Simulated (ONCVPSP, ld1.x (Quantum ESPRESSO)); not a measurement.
# Hardness and transferability of assorted potentials

Generated with ld1.x 7.5 (TM, RRKJ, ultrasoft, PAW), atompaw 4.2 or ONCVPSP 4.0.1. The cutoff is in Ry: for ld1.x and atompaw files where the sum of valence levels is converged to 10 mRy in a Bessel basis, for ONCV files where the hardest occupied wave has 1 mHa per electron of residual kinetic energy. The error is the largest all-electron minus pseudo excitation energy over each file’s own test configurations (ionisations up to +4, promotions, holes and added fractions of an electron), all of which were solved. The labels leave out finer settings (local radius, basis sizes, second energies), which also bear on the numbers. Spin-polarised tests are not counted. The rows are a selection from randomly drawn settings: files with unsolved tests, undetermined cutoffs or missed reference levels are left out.

A true bound ghost makes a file unfit for plane-wave use even where its test errors are small: the radial tests pick states by their node count and pass the ghost by.

| element | potential | cutoff (Ry) | largest error (meV) | bound ghosts |
| --- | --- | --- | --- | --- |
| Li | RRKJ, PBE, non-relativistic, rc 2.65/4.20/3.90 (spd), local s, core correction yes, reference 2s0.75 2p0.25 | 6 | -5.5 | none |
| Ca | TM, PBE, scalar-relativistic, rc 1.40/1.95/2.70 (spd), local smoothed, core correction yes, reference 3s2 3p6 3d0 4s0 4p0 | 60 | +498 | none |
| Br | TM, BP86, scalar-relativistic, rc 1.30/1.70 (sp), local s, core correction yes, reference 4s2 4p3 | 50 | -48 | p |
| Sb | TM, LDA (PZ), fully relativistic, rc 1.62/1.70 (sp), local s, core correction yes, reference 5s2 5p3 | 45 | -132 | p3/2, p1/2 |
| Te | ONCV, PBEsol, scalar-relativistic, rc 1.95/2.15/1.95 (spd), local smoothed, core correction yes, reference 5s1.75 5p4.25, qcut 3.1/3.1/4.5, projectors 2/2/3 | 52 | -162 | d |
| Au | ONCV, PBE, fully relativistic, rc 1.55/1.15/1.40 (spd), local smoothed, core correction yes, reference 5s2 5p6 5d10 6s0.75, qcut 8.5/8.4/7.9, projectors 3/1/1 | 126 | -3.2 | none |
| Rn | ONCV, PBE, scalar-relativistic, rc 1.75/1.75 (sp), local p, core correction yes, reference 6s2 6p6, qcut 3/3.9, projectors 2/0 | 84 | -604 | none |
| Am | ONCV, PBE, scalar-relativistic, rc 2.45/2.90/2.30/1.80 (spdf), local f, core correction yes, reference 5f7 6s2 6p6 7s1.75 7p0.25, qcut 6.3/4.6/3.5/9.3, projectors 2/2/3/0 | 71 | -9.7 | s |

Q: Fill in the row for Te: ONCV, PBEsol, scalar-relativistic, rc 1.15/1.30/0.90 (spd), local smoothed, core correction no, reference 4s2 4p6 4d10 5s2 5p3.5, qcut 13.2/11.4/12.3, projectors 2/3/2.

A: cutoff 112 Ry, largest error -82 meV, bound ghosts: none.

Time and hardware: 9 timed runs behind this needed 2.6 to 10 s of wall time each (median 4.8 s), on one thread (processor not recorded).
